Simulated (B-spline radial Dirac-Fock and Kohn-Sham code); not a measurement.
**Electron momentum distribution of Rg: Compton profiles**

System: atomic roentgenium in the configuration [Rn] 5f14 6d9 7s1 7p1 (an excited configuration).

Model: the impulse approximation on Dirac-Fock densities. Program: an atomic code on a B-spline grid. pz is in atomic units of momentum; subshell profiles are per electron, for a selection of subshells; open shells are spread over both j values by their weights.

```
 pz   J total   J 5s1/2   J 5f5/2   J 6d5/2   J 7p3/2
  0     12.66     0.158    0.0944     0.318      1.30
0.1     12.59     0.158    0.0944     0.318      1.28
0.2     12.32     0.157    0.0944     0.318      1.13
0.3     11.85     0.156    0.0944     0.318     0.820
0.4     11.34     0.155    0.0944     0.316     0.493
0.5     10.88     0.153    0.0944     0.313     0.259
0.6     10.51     0.150    0.0944     0.308     0.125
0.8     9.891     0.144    0.0944     0.285    0.0279
  1     9.280     0.137    0.0944     0.249    0.0116
1.2     8.611     0.128    0.0944     0.205    0.0105
1.4     7.918     0.119    0.0942     0.161    0.0101
1.6     7.259     0.109    0.0940     0.121   0.00870
1.8     6.674    0.0992    0.0935    0.0874   0.00678
  2     6.182    0.0892    0.0928    0.0612   0.00489
2.5     5.317    0.0658    0.0893    0.0230   0.00180
  3     4.771    0.0467    0.0831   0.00943  0.000800
  4     3.889    0.0250    0.0640   0.00597  0.000645
  5     3.052    0.0195    0.0426   0.00513  0.000427
  7     1.979    0.0177    0.0136   0.00149  9.18e-05
 10     1.325   0.00630   0.00264  0.000526  6.55e-05
 15    0.7235   0.00271   0.00201  0.000232  1.08e-05
 20    0.4249   0.00144   0.00107  5.47e-05  8.57e-06
 30    0.1785  0.000263  0.000166  3.91e-05  1.63e-06
 40   0.08939  0.000213  2.53e-05  1.71e-05    < 1e-6
 60   0.03065  3.21e-05    < 1e-6  2.01e-06    < 1e-6
100  0.007997  7.45e-06    < 1e-6    < 1e-6    < 1e-6
```

J(0) = 12.66. The 6d5/2 subshell gives the largest part, 14 %.

Mean momentum ⟨p⟩ by subshell (a.u.): 1s1/2 172, 2s1/2 60.3, 2p1/2 76.9, 2p3/2 51.8, 3s1/2 28.2, 3p1/2 33.5, 3p3/2 26.1, 3d3/2 31.3, 3d5/2 29.5, 4s1/2 15.2, 4p1/2 17.1, 4p3/2 14.2, 4d3/2 16.1, 4d5/2 15.4, 4f5/2 17.2, 4f7/2 16.8, 5s1/2 8.14, 5p1/2 8.84, 5p3/2 7.42, 5d3/2 7.82, 5d5/2 7.46, 5f5/2 7.11, 5f7/2 6.94, 6s1/2 3.78, 6p1/2 3.91, 6p3/2 3.03, 6d3/2 2.55, 6d5/2 2.32, 7s1/2 1.16, 7p1/2 0.886, 7p3/2 0.568.

Values without a named source are computed, but for edge energies of neutral atoms, which are taken from tables.
